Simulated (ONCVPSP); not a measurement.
## Reading a pseudo-wave (uranium)

Columns: radius, all-electron u(r) and pseudo u(r) of the 5f shell (level -2.55 eV) of uranium in the configuration [Xe] 4f14 5d10 5f3 6s2 6p6 6d2 7s1; PBE, scalar-relativistic, ONCV scheme, ONCVPSP 4.0.1.

| r (bohr) | all-electron | pseudo |
| --- | --- | --- |
| 0.195 | -0.3957 | 0.0088 |
| 0.390 | -0.1409 | 0.1113 |
| 0.585 | 0.4017 | 0.3827 |
| 0.780 | 0.7348 | 0.7115 |
| 0.975 | 0.8554 | 0.9026 |
| 1.170 | 0.8531 | 0.9036 |
| 1.365 | 0.7943 | 0.8106 |
| 1.560 | 0.7142 | 0.7149 |
| 1.755 | 0.6301 | 0.6300 |
| 1.950 | 0.5503 | 0.5502 |
| 2.145 | 0.4781 | 0.4780 |
| 2.340 | 0.4147 | 0.4147 |
| 2.535 | 0.3599 | 0.3598 |
| 2.730 | 0.3129 | 0.3128 |
| 2.925 | 0.2727 | 0.2726 |
| 3.120 | 0.2384 | 0.2383 |
| 3.315 | 0.2091 | 0.2090 |
| 3.510 | 0.1839 | 0.1839 |
| 3.705 | 0.1623 | 0.1623 |
| 3.900 | 0.1436 | 0.1436 |
| 4.095 | 0.1273 | 0.1273 |
| 4.290 | 0.1132 | 0.1132 |
| 4.485 | 0.1008 | 0.1008 |
| 4.680 | 0.0899 | 0.0899 |
| 4.875 | 0.0803 | 0.0803 |
| 5.070 | 0.0718 | 0.0718 |

Task: How many radial nodes do the two functions have?

Result: The all-electron 5f function has n − l − 1 = 1; the pseudo-wave has 0, since the states of the same l below it are removed with the core.

Task: At about which radius was the pseudo-wave matched?

Result: 1.70 bohr, where the columns begin to agree (steps of 0.20 bohr).

Task: Is the pseudo-wave norm-conserving?

Result: Yes: the ONCV scheme keeps the norm inside the radius equal to the all-electron one, which fixes the energy derivative of the logarithmic derivative at the level.

Timing: the ONCVPSP run behind this took 8.3 s of wall time on one thread (processor not recorded).
